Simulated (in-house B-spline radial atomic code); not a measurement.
Settings and results of a run for Rn⁷⁺ (with a hole in an inner shell). Computed with a radial B-spline atomic code at the basis-set limit: Dirac-Hartree-Fock, average of the jj configuration, Fermi nucleus of rms radius 5.6915 fm.

In the input, a minus or plus after the letter marks the j = l - 1/2 or j = l + 1/2 subshell.

Command:
```bash
python run_scf.py task.json out
```
Settings (nuclear radius in fm, mass in u):
```
Z                86
configuration    1s2 2s2 2p6 3s2 3p6 3d10 4s2 4p6 4d-4 4d+5 4f14 5s2 5p6 5d10 6s2
hamiltonian      dirac
method           hf
spin_polarised   False
nucleus          fermi
rms_radius       5.6915
atomic_mass      222.01758
speed_of_light   137.035999084
```

Output (hartree, bohr):
```
 radial grid: 68 intervals, B-splines of order 8, outer radius 24.9351 bohr

 iter        energy (Eh)    residual
    1      -23558.476829    1.26e+00
    2      -23569.456062    3.68e-01
    3      -23571.387470    1.04e-01
    4      -23571.507710    3.84e-02
    5      -23571.523017    8.86e-03
    6      -23571.524095    3.56e-03
    7      -23571.524232    4.09e-04
    8      -23571.524234    3.75e-05
    9      -23571.524234    1.52e-06
   10      -23571.524234    1.14e-07

 total energy                    -23571.52423
 kinetic                           27916.7390
 electron-nucleus                 -59747.2037
 electron-electron                  8258.9405

 first-order corrections (not in the total)
   Gaunt                            32.8485
   retardation                      -3.4766
   frequency dependence             -0.7163
   self-energy                      25.4789
   Uehling                          -5.7584
   Wichmann-Kroll                    0.2824
   recoil                            0.0342

 orbital      occ     eigenvalue          <r>       <r^2>       <1/r>       <r^4>     <1/r^2>       r_max    small
 1s1/2      2.000     -3645.5512    0.0150432 0.000315311      109.17 2.78757e-07     31011.9    0.009128  1.09e-01
 2s1/2      2.000      -673.2135    0.0624946  0.00469345     27.2426  3.9062e-05      4658.1     0.05362  2.54e-02
 2p1/2      2.000      -646.7716    0.0510945   0.0032863     27.1506 2.28891e-05     1471.55     0.03895  2.54e-02
 2p3/2      4.000      -545.5051    0.0604775   0.0044566     21.0735  3.9062e-05     608.603      0.0471  2.21e-02
 3s1/2      2.000      -171.1053     0.162271   0.0302848     9.98355  0.00139253     1085.62      0.1508  8.64e-03
 3p1/2      2.000      -159.1827     0.153202   0.0274616     9.87949  0.00120218      352.86      0.1404  8.57e-03
 3p3/2      4.000      -135.9934      0.17011   0.0336415      8.2895  0.00177742     148.605      0.1566  7.60e-03
 3d3/2      4.000      -116.8781     0.147556   0.0255606     8.17156  0.00115556     83.9421      0.1213  7.45e-03
 3d5/2      6.000      -112.0226     0.152822   0.0273011     7.82242  0.00130592     75.4378      0.1258  7.19e-03
 4s1/2      2.000       -45.3439     0.355286    0.142505     4.25535   0.0291253     286.199      0.3374  3.03e-03
 4p1/2      2.000       -40.0936     0.355359    0.143687     4.14446   0.0303136     91.9951      0.3346  2.93e-03
 4p3/2      4.000       -34.0424     0.388667    0.171588     3.61655   0.0431081      39.567       0.366  2.59e-03
 4d3/2      4.000       -25.5935     0.388923    0.174367     3.42848   0.0472031     21.3125      0.3557  2.38e-03
 4d5/2      5.000       -24.4526     0.401944    0.186578     3.29769   0.0550766     19.1134      0.3659  2.28e-03
 4f5/2      6.000       -13.2315     0.398021    0.186595      3.0058   0.0636927     11.0209      0.3177  1.93e-03
 4f7/2      8.000       -12.8834     0.403566     0.19177     2.96144   0.0672736     10.6706      0.3218  1.89e-03
 5s1/2      2.000       -12.0110     0.764685    0.653026     1.82059    0.600986     65.9374      0.7172  8.76e-04
 5p1/2      2.000        -9.9742     0.804103    0.725457     1.70964    0.756998      20.064      0.7444  7.93e-04
 5p3/2      4.000        -8.6750     0.878397    0.864923     1.52316     1.07431     8.78054      0.8121  6.84e-04
 5d3/2      4.000        -5.5943     0.999803     1.13217      1.3119      1.9281      4.0833      0.8941  5.29e-04
 5d5/2      6.000        -5.3966      1.02788     1.19885     1.28171     2.16605     3.81145      0.9222  5.21e-04
 6s1/2      2.000        -3.8641      1.63747     2.97438    0.805417     12.2045       14.72       1.542  2.34e-04
```

Time taken, with all properties: 2.1 s on 1 thread of Arm Neoverse N1 (shared host).

For the Dirac Hamiltonian the kinetic term is c α·p + (β - 1)c².
